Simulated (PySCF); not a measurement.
C4H8OS. Atoms are numbered in the order given.

```xyz
14

C      2.7760    -0.0452    -0.7155
C      1.2725    -0.2078    -0.8960
S      0.3935     0.2377     0.6493
C     -1.2969    -0.0517     0.1107
C     -2.3222     0.2331     1.1879
O     -1.5674    -0.4333    -1.0008
H      3.0437     0.9939    -0.4677
H      3.1600    -0.6955     0.0860
H      3.2958    -0.3151    -1.6483
H      0.8826     0.4357    -1.6975
H      0.9983    -1.2423    -1.1478
H     -2.2571     1.2852     1.5064
H     -3.3246     0.0250     0.7912
H     -2.1312    -0.3945     2.0723
```

Geometry optimised at B3LYP-D3(BJ)/def2-SVP. The geometry has at least one imaginary mode, so it is a saddle point at that level. Other conformers were not sampled.

Calculation: PBE/def2-TZVP run with PySCF.

ESP charges are fitted to the potential on shells at 1.4 to 2.0 van der Waals radii. Atomic charges (e):

```
atom  ESP fit  meta-Löwdin    IAO
----  -------  -----------  -----
C1      -0.48        -0.34  -0.43
C2       0.19        -0.25  -0.33
S3      -0.30         0.06   0.10
C4       0.58         0.26   0.24
C5      -0.58        -0.39  -0.48
O6      -0.46        -0.39  -0.40
H7       0.15         0.12   0.15
H8       0.15         0.12   0.15
H9       0.12         0.13   0.15
H10      0.05         0.13   0.16
H11      0.05         0.13   0.16
H12      0.18         0.14   0.17
H13      0.18         0.14   0.17
H14      0.18         0.14   0.17
```

Computed Mayer and Wiberg (Löwdin basis) orders of the bonds:
| bond | Mayer | Wiberg |
|---|---|---|
| C1–C2 | 1.01 | 1.35 |
| C2–S3 | 1.04 | 1.34 |
| S3–C4 | 1.20 | 1.51 |
| C4–C5 | 0.97 | 1.30 |
| C4–O6 | 2.01 | 2.68 |
| C1–H7 | 0.96 | 0.91 |
| C1–H8 | 0.96 | 0.91 |
| C1–H9 | 0.96 | 0.90 |
| C2–H10 | 0.95 | 0.87 |
| C2–H11 | 0.95 | 0.87 |
| C5–H12 | 0.94 | 0.88 |
| C5–H13 | 0.96 | 0.89 |
| C5–H14 | 0.94 | 0.88 |
